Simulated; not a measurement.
The numbers below are computed, except where a source is named.
Task: Neutral roentgenium, configuration [Hg] 5f14 6p4 6d10 7s1 7p2 (a chosen configuration; the ground configuration is not known). Level of theory: Dirac Kohn-Sham, PBEsol, spin-unpolarised, spherical densities, finite nucleus; open shells fill j = l - 1/2 first; Fermi nuclear charge, rms radius 6.05 fm (estimated from 0.836 A^(1/3) + 0.57 fm) (a radial shooting solver on a logarithmic mesh with Libxc functionals).

Spin-orbit splittings of the eigenvalues, e(l+1/2) - e(l-1/2), with zeta = 2 splitting/(2l+1) and mean radii in bohr:

shell  occ.  splitting (eV)  zeta (eV)  <r> j=l-1/2  <r> j=l+1/2
2p        6           10290       6862      0.03187      0.04508
3p        6            2482       1655       0.1004       0.1239
3d       10           429.4      171.8       0.1056       0.1121
4p        6           704.2      469.5       0.2285       0.2716
4d       10           114.9      45.97       0.2631       0.2746
4f       14           33.67      9.619       0.2540       0.2594
5p        6           200.2      133.4       0.4698       0.5552
5d       10           28.51      11.40       0.5885       0.6143
5f       14           5.872      1.678       0.7199       0.7371
6p        4           41.24      27.49        1.014        1.244
6d       10           3.292      1.317        1.632        1.758
7p        2               ?          ?        3.046        4.472

Estimate the 7p splitting.

Result: 2.907 eV (zeta = 1.938 eV).

The run behind this took 0.22 s of wall time on one thread (processor not recorded).
